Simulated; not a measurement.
Reactions of C$_{3}$H$_{8}$BNO (`CN=C(C)BO`).

Isolated molecules relaxed with PBE0-D4/def2-TZVP; ΔE leaves out vibrations. CBS: MP2 limit from def2 TZ/QZ plus the TZ coupled-cluster correction, frozen cores. This one scheme is used for every species, atoms too. Double bonds are as drawn, so ΔE can hold a change between cis and trans. Functionals use def2-TZVPP. No spin–orbit coupling; open shells (•) take unrestricted orbitals. Spin–orbit coupling would lower the free atoms: a little for B, C, O. Elements past krypton have def2 core potentials. For Ga, Ge, Te outer-core shells are correlated without core-valence functions, so the limit isn't a true one: a few kJ/mol of doubt a bond, and 10 to 20 or more in all where bonds break to atoms. Scalar relativity is left out up to krypton. Each species was taken in one conformer, which may not be the lowest. Close contacts that the SMILES don't draw, and that count in the energies: Ga···O 2.21 Å in `OB[NH][GaH2]`.

```json
{"reaction": "`C/N=C(\\C)BO` + `F[SiH]([SiH3])Cl` → `OB[Si](F)([SiH3])Cl` + `C/C=N/C`", "HF/CBS(def2) (kJ/mol)": "15", "B2PLYP (kJ/mol)": "17", "CCSD/CBS(def2) (kJ/mol)": "18", "r2SCAN-D4 (kJ/mol)": "17", "CCSD(T)/CBS(def2) (kJ/mol)": "19"}
{"reaction": "`C/N=C(\\C)BO` + `NC(F)[SiH3]` → `NC(F)([SiH3])BO` + `C/C=N/C`", "HF/CBS(def2) (kJ/mol)": "2", "B2PLYP (kJ/mol)": "2", "CCSD/CBS(def2) (kJ/mol)": "3", "r2SCAN-D4 (kJ/mol)": "-1", "CCSD(T)/CBS(def2) (kJ/mol)": "4"}
{"reaction": "`C/N=C(\\C)BO` + NH₃ → `C/N=C(\\C)N` + `BO`", "HF/CBS(def2) (kJ/mol)": "6", "B2PLYP (kJ/mol)": "14", "CCSD/CBS(def2) (kJ/mol)": "22", "r2SCAN-D4 (kJ/mol)": "12", "CCSD(T)/CBS(def2) (kJ/mol)": "23"}
{"reaction": "`C/N=C(\\C)BO` + `[CH3][Ge]([NH2])([OH])[Cl]` → `C[O][Ge]([CH3])([NH2])[Cl]` + `CC(=N)BO`", "HF/CBS(def2) (kJ/mol)": "21", "B2PLYP (kJ/mol)": "32", "CCSD/CBS(def2) (kJ/mol)": "32", "r2SCAN-D4 (kJ/mol)": "35", "CCSD(T)/CBS(def2) (kJ/mol)": "34"}
{"reaction": "`C/N=C(\\C)BO` + `C=C(N)S` → `C=C(N)SBO` + `C/C=N/C`", "HF/CBS(def2) (kJ/mol)": "-91", "B2PLYP (kJ/mol)": "-98", "CCSD/CBS(def2) (kJ/mol)": "-94", "r2SCAN-D4 (kJ/mol)": "-101", "CCSD(T)/CBS(def2) (kJ/mol)": "-96"}
{"reaction": "`C/N=C(\\C)BO` + H₂Te → `OB[TeH]` + `C/C=N/C`", "HF/CBS(def2) (kJ/mol)": "-56", "B2PLYP (kJ/mol)": "-55", "CCSD/CBS(def2) (kJ/mol)": "-53", "r2SCAN-D4 (kJ/mol)": "-56", "CCSD(T)/CBS(def2) (kJ/mol)": "-53"}
{"reaction": "`C/N=C(\\C)BO` → B• + 3 C• + 8 H• + N• + O•", "HF/CBS(def2) (kJ/mol)": "4122", "B2PLYP (kJ/mol)": "5616", "CCSD/CBS(def2) (kJ/mol)": "5558", "r2SCAN-D4 (kJ/mol)": "5674", "CCSD(T)/CBS(def2) (kJ/mol)": "5646"}
{"reaction": "`C/N=C(\\C)BO` → `[CH2]` (triplet) + `CC(=N)BO`", "HF/CBS(def2) (kJ/mol)": "260", "B2PLYP (kJ/mol)": "404", "CCSD/CBS(def2) (kJ/mol)": "400", "r2SCAN-D4 (kJ/mol)": "393", "CCSD(T)/CBS(def2) (kJ/mol)": "412"}
{"reaction": "`C/N=C(\\C)BO` + `OB(F)F` → `COB(F)F` + `CC(=N)BO`", "HF/CBS(def2) (kJ/mol)": "13", "B2PLYP (kJ/mol)": "28", "CCSD/CBS(def2) (kJ/mol)": "29", "r2SCAN-D4 (kJ/mol)": "32", "CCSD(T)/CBS(def2) (kJ/mol)": "31"}
{"reaction": "`C/N=C(\\C)BO` + `[NH2][GaH2]` → `OB[NH][GaH2]` + `C/C=N/C`", "HF/CBS(def2) (kJ/mol)": "-117", "B2PLYP (kJ/mol)": "-105", "CCSD/CBS(def2) (kJ/mol)": "-104", "r2SCAN-D4 (kJ/mol)": "-105", "CCSD(T)/CBS(def2) (kJ/mol)": "-102"}
```

Largest T1 diagnostic: 0.014, for `[NH2][GaH2]`.

Wall-clock times of runs on species here (3 to 14 atoms): PBE0-D4/def2-TZVPP single point (21 runs), 0.25 to 13 s each on 2 to 4 threads, plus one NVIDIA H100 GPU for 2 of the runs; r2SCAN-D4/def2-TZVPP single point (21 runs), 0.6 to 15 s each on 2 to 4 threads, plus one NVIDIA H100 GPU for 2 of the runs; PBE0-D4/def2-TZVP relaxation (21 runs), 1.4 to 80 s each on 2 to 4 threads, plus one NVIDIA H100 GPU for 3 of the runs; CCSD(T)/def2-TZVPP single point (21 runs), 0.75 s to 11 min each on 2 to 4 threads, plus one NVIDIA H100 GPU for 3 of the runs; PBE0-D4/def2-TZVP vibrational analysis (14 runs), 1.5 s to 4 min each on 2 to 4 threads. They ran on various AMD EPYC, Arm Neoverse and Intel Xeon processors (where recorded). Some hosts and some GPUs were shared, so the times are rough. The program was a development build.
